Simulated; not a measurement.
`[CH3][Zr]12345678([F])([C@H]9[C@@H]1[C@@H]2[C@@H]3[C@H]94)[C@H]1[C@@H]5[C@@H]6[C@@H]7[C@H]18` and `[OH][Zr]12345678([F])([C@H]9[C@@H]1[C@@H]2[C@@H]3[C@H]94)[C@H]1[C@@H]5[C@@H]6[C@@H]7[C@H]18` differ in one atom or group.

PBE0-D4/def2-TZVP geometries, multiplicity 1. Each molecule was computed in one conformer, which needn't be the lowest.

Elements past krypton have def2 core potentials.

```tsv
property	`[CH3][Zr]12345678([F])([C@H]9[C@@H]1[C@@H]2[C@@H]3[C@H]94)[C@H]1[C@@H]5[C@@H]6[C@@H]7[C@H]18`
HOMO–LUMO gap (ωB97M-V/def2-TZVPP) / eV	10.04
HOMO energy (ωB97M-V/def2-TZVPP) / eV	-8.95
LUMO energy (PBE0/def2-TZVPP) / eV	-0.91
HOMO energy (PBE/def2-TZVPP) / eV	-5.82
HOMO–LUMO gap (PBE/def2-TZVPP) / eV	3.98
HOMO–LUMO gap (B3LYP/def2-TZVPP) / eV	5.55
```

(1) What does the change do to each property? (Best estimate.)

Results:

(1) The calculation gave: 
```json
{"property": "HOMO–LUMO gap (ωB97M-V/def2-TZVPP) / eV", "`[OH][Zr]12345678([F])([C@H]9[C@@H]1[C@@H]2[C@@H]3[C@H]94)[C@H]1[C@@H]5[C@@H]6[C@@H]7[C@H]18`": "9.90", "shift": "-0.14"}
{"property": "HOMO energy (ωB97M-V/def2-TZVPP) / eV", "`[OH][Zr]12345678([F])([C@H]9[C@@H]1[C@@H]2[C@@H]3[C@H]94)[C@H]1[C@@H]5[C@@H]6[C@@H]7[C@H]18`": "-8.83", "shift": "0.12"}
{"property": "LUMO energy (PBE0/def2-TZVPP) / eV", "`[OH][Zr]12345678([F])([C@H]9[C@@H]1[C@@H]2[C@@H]3[C@H]94)[C@H]1[C@@H]5[C@@H]6[C@@H]7[C@H]18`": "-0.54", "shift": "0.37"}
{"property": "HOMO energy (PBE/def2-TZVPP) / eV", "`[OH][Zr]12345678([F])([C@H]9[C@@H]1[C@@H]2[C@@H]3[C@H]94)[C@H]1[C@@H]5[C@@H]6[C@@H]7[C@H]18`": "-5.77", "shift": "0.05"}
{"property": "HOMO–LUMO gap (PBE/def2-TZVPP) / eV", "`[OH][Zr]12345678([F])([C@H]9[C@@H]1[C@@H]2[C@@H]3[C@H]94)[C@H]1[C@@H]5[C@@H]6[C@@H]7[C@H]18`": "4.33", "shift": "0.35"}
{"property": "HOMO–LUMO gap (B3LYP/def2-TZVPP) / eV", "`[OH][Zr]12345678([F])([C@H]9[C@@H]1[C@@H]2[C@@H]3[C@H]94)[C@H]1[C@@H]5[C@@H]6[C@@H]7[C@H]18`": "5.81", "shift": "0.26"}
```

With PBE0 the HOMO rises by 0.11 eV and the LUMO rises by 0.37 eV, so the gap widens by about 0.26 eV. PBE moves the HOMO by 0.05 eV and ωB97M-V by 0.12 eV.

B3LYP here is the variant with VWN-RPA as its local correlation; programs differ in this.

Positive LUMOs are unbound, so they and the gaps depend on the basis.

Wall-clock times of runs on species here (24 to 26 atoms): PBE0-D4/def2-TZVPP single point (2 runs), 4.4 to 12 s each; B97M-V/def2-TZVPP single point (2 runs), 4.4 to 13 s each; wB97M-V/def2-TZVPP single point (2 runs), 6 to 12 s each; PBE0-D4/def2-TZVP relaxation (2 runs), 70 to 73 s each. They ran on one NVIDIA H100 GPU, with 11 threads of AMD EPYC 7R13. The hosts were shared, and the program was a development build.
